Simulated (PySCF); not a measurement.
Isomers of C3H12Si2, mass 104.048 u with the commonest isotopes. Level of theory: PySCF, PBE0-D3(BJ)/def2-SVP geometry optimisation, gas phase. One conformer each, none proved a minimum here; rigid rotors.

**Question.** Order these by out-of-plane moment Σ m c² = (Ia + Ib − Ic)/2, largest first.
A. `[CH3:1][SiH2:2][CH2:3][CH2:4][SiH3:5]` with C1–Si2–C3–C4 180°, Si2–C3–C4–Si5 180°
B. `[CH3:1][CH2:2][CH2:3][SiH2:4][SiH3:5]` with C1–C2–C3–Si4 180°, C2–C3–Si4–Si5 62°
C. `[CH3:1][CH:2]([CH3:3])[SiH2:4][SiH3:5]` with C1–C2–Si4–Si5 -67°
D. `[CH3:1][C@H:2]([SiH3:3])[CH2:4][SiH3:5]` with C1–C2–C4–Si5 -61°
E. Si(SiH3)Me3 (`[Si](C)(C)([SiH3])C`)

**Answer.** E (83.73 u·Å²), C (59.78 u·Å²), B (16.98 u·Å²), D (14.29 u·Å²), A (10.62 u·Å²).

**Question.** Order these by rotational constant B, smallest first.
A. `[CH3:1][SiH2:2][CH2:3][CH2:4][SiH3:5]` with C1–Si2–C3–C4 180°, Si2–C3–C4–Si5 180°
B. `[CH3:1][CH:2]([CH3:3])[SiH2:4][SiH3:5]` with C1–C2–Si4–Si5 -67°
C. Si(SiH3)Me3 (`C[Si](C)(C)[SiH3]`)
D. `[CH3:1][C@H:2]([SiH3:3])[CH2:4][SiH3:5]` with C1–C2–C4–Si5 -61°
E. `[CH3:1][CH2:2][CH2:3][SiH2:4][SiH3:5]` with C1–C2–C3–Si4 180°, C2–C3–Si4–Si5 62°

**Answer.** A (954.0 MHz), E (1286 MHz), D (1370 MHz), B (1634 MHz), C (1893 MHz).

**Question.** Order these by dipole moment, smallest first.
A. `[CH3:1][SiH2:2][CH2:3][CH2:4][SiH3:5]` with C1–Si2–C3–C4 180°, Si2–C3–C4–Si5 180°
B. `[CH3:1][CH:2]([CH3:3])[SiH2:4][SiH3:5]` with C1–C2–Si4–Si5 -67°
C. `[CH3:1][C@H:2]([SiH3:3])[CH2:4][SiH3:5]` with C1–C2–C4–Si5 -61°
D. `C[Si](C)(C)[SiH3]` (Si(SiH3)Me3)

**Answer.** C (0.19 D), A (0.86 D), B (1.08 D), D (1.34 D).

```
               SMILES  point group  Ia (u·Å²)  Ib (u·Å²)  Ic (u·Å²)      κ  μa (D)  μb (D)  μc (D)
      C[SiH2]CC[SiH3]           Cs      48.14     529.76     556.65  -0.99    0.75    0.42    0.00
    CC(C)[SiH2][SiH3]            –     128.19     309.25     317.88  -0.96    1.07    0.14    0.01
    C[Si](C)(C)[SiH3]     near C3v     167.67     266.96     267.18  -1.00    1.34    0.00    0.00
C[C@H]([SiH3])C[SiH3]           C1      85.19     368.86     425.47  -0.92    0.05    0.18    0.00
      CCC[SiH2][SiH3]           C1     101.50     392.84     460.38  -0.90    1.03    0.05    0.16
```

Run times: 5 timed runs behind this (PBE0-D3(BJ)/def2-SVP geometry optimisation; inputs of 17 atoms) took 35 s to 2.2 min of wall time each (median 73 s), on one thread of Intel Xeon Platinum 8259CL or Intel Xeon at 2.5 GHz (where recorded). Some hosts were shared, so the times are rough.
